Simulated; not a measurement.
Input:

Input:
```yaml
crystal:
  periodic: [false, false, false]
  atoms:
    - {symbol: In, position_ang: [-0.00000000, -0.00000000, -0.31203525]}
    - {symbol: F, position_ang: [0.00000000, 0.00000000, 1.69885860]}
basis:
  gaussian:
    orbitals: def2-TZVPD
hamiltonian:
  xc: {name: SVWN5}
magnetization: {spin_polarized: true, initial_magnetization: 2}
```

### Question
Which total energy does the run end on?

### Answer
-288.99659 Eh (SVWN5/def2-TZVPD). The basis has 96 functions.

This state (charge 0, triplet) is run at the relaxed geometry of the species with charge 0 and multiplicity 1, and is a spin state other than that species' own.
